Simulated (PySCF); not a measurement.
## Working out the ionisation energy of Rn⁺

Rn⁺ [Xe] 4f14 5d10 6s2 6p5 (2P) → Rn²⁺ [Xe] 4f14 5d10 6s2 6p4 (3P). Calculation: PySCF 2.14, in def2-QZVPPD with the def2 core potential (60 electrons) (8s7p5d4f1g, 91 functions); scalar relativity through the core potential. Frozen: nothing. Energies in hartree (1 hartree = 27.21139 eV):

| part | Rn⁺ (lower) | Rn²⁺ (upper) |
| --- | --- | --- |
| UHF | -287.148660 | -286.456598 |
| MP2 opposite-spin | -0.479843 | -0.452901 |
| MP2 same-spin | -0.262351 | -0.251597 |

Problem. What does Hartree-Fock give?

Solution. (-286.456598) − (-287.148660) = 0.692062 hartree = 18.832 eV.

Problem. What do MP2 and SCS-MP2 (6/5 opposite-spin, 1/3 same-spin) give?

Solution. The opposite-spin parts differ by 0.733 eV and the same-spin parts by 0.293 eV. MP2: 18.832 + (0.733) + (0.293) = 19.858 eV. SCS-MP2: 18.832 + 1.2 × (0.733) + (0.293)/3 = 19.809 eV.

Reference: 18.99 ± 0.06 eV (theoretical estimate listed by NIST; NIST Atomic Spectra Database, ionization energies), between the lowest levels; spin-orbit coupling is absent from the calculation.

What remains against the reference includes basis incompleteness and correlation beyond second order.
